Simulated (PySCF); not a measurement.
C4H11NSi: core ionisation energies

Compound: C4H11NSi.
SMILES with atom numbers: `[NH2:1][SiH2:2][CH:3]1[CH2:4][CH2:5][CH2:6]1`

Geometry (PBE0-D3(BJ)/def2-SVP, Å), atoms numbered from 1 in this order:
```xyz
17
C4H11NSi angstrom
N      2.5036    0.8554    0.5011
Si     1.3771   -0.4632    0.5881
C      0.0246   -0.2248   -0.6955
C     -1.2302   -1.1012   -0.4402
C     -1.9176    0.1277    0.1862
C     -0.8555    1.0300   -0.4713
H      3.1066    1.0389    1.2954
H      3.0065    1.0226   -0.3639
H      0.8087   -0.4339    1.9734
H      1.9608   -1.8352    0.3790
H      0.4736   -0.3225   -1.6992
H     -1.1186   -1.9981    0.1920
H     -1.7115   -1.4120   -1.3806
H     -1.8321    0.1282    1.2835
H     -2.9711    0.3076   -0.0756
H     -0.4302    1.8482    0.1313
H     -1.2089    1.4562   -1.4235
```

Method: delta-SCF UKS SCAN, pcX-2 on the ionised atom, pcseg-1 elsewhere, spin-free X2C in PySCF 2.14.0. These are vertical core ionisation energies against the vacuum level, from separate self-consistent calculations with and without the core hole.

**Question.** List the computed XPS lines with their assignment.

**Answer.** 
```csv
atom(s),environment,level,binding energy (eV),2p1/2 (eV),above the level's lowest (eV),count
Si2,SiH2 silicon,Si 2p3/2,106.41,107.03,0.00,1
C3,sp3 carbon bound to silicon,C 1s,289.76,–,0.00,1
C5,four-membered-ring carbon,C 1s,290.27,–,+0.51,1
C4/C6,four-membered-ring carbon,C 1s,290.32,–,+0.56,2
N1,silicon-bound nitrogen,N 1s,404.50,–,0.00,1
Si2,SiH2 silicon,Si 1s,1846.26,–,0.00,1
```

Lowest listed C 1s: C3, bonded to 2 C, H and Si. Highest, 0.56 eV above it: C4/C6, bonded to 2 C and 2 H. The widest gap between neighbouring values is 0.51 eV, between 289.76 and 290.27 eV. Summing the Pauling electronegativity differences to the bonded atoms, each weighted by its formal bond order, gives -1.00 for the lowest site and -0.70 for the highest; no listed site has a larger sum than the highest. The values 290.27 and 290.32 eV lie too close for their order to be trusted.

**Question.** Which photon wavelength matches the C 1s of C4/C6 threshold?

**Answer.** λ = hc/E = 12398.42 eV Å / 290.32 eV = 42.706 Å.

**Question.** Give the binding energy of C 1s of C4/C6 in hartree and in kJ/mol.

**Answer.** 290.32 eV = 10.6691 Eh = 28012 kJ/mol.

Topologically equivalent atoms share the value of their first member; where this conformer doesn't relate them by symmetry, their own values could differ. 2p3/2 and 2p1/2 are the ΔSCF energy of one spin-free 2p hole plus the eigenvalues of a spin–orbit and ligand-field matrix of the shell. 2p1/2 minus 2p3/2 (ligand field included): Si 0.62 eV. Isolated species at its PBE0-D3(BJ)/def2-SVP geometry (one conformer only).

Hardware: one thread of an Arm Neoverse V1, no GPU (shared host). Cost: 59 s of wall time.
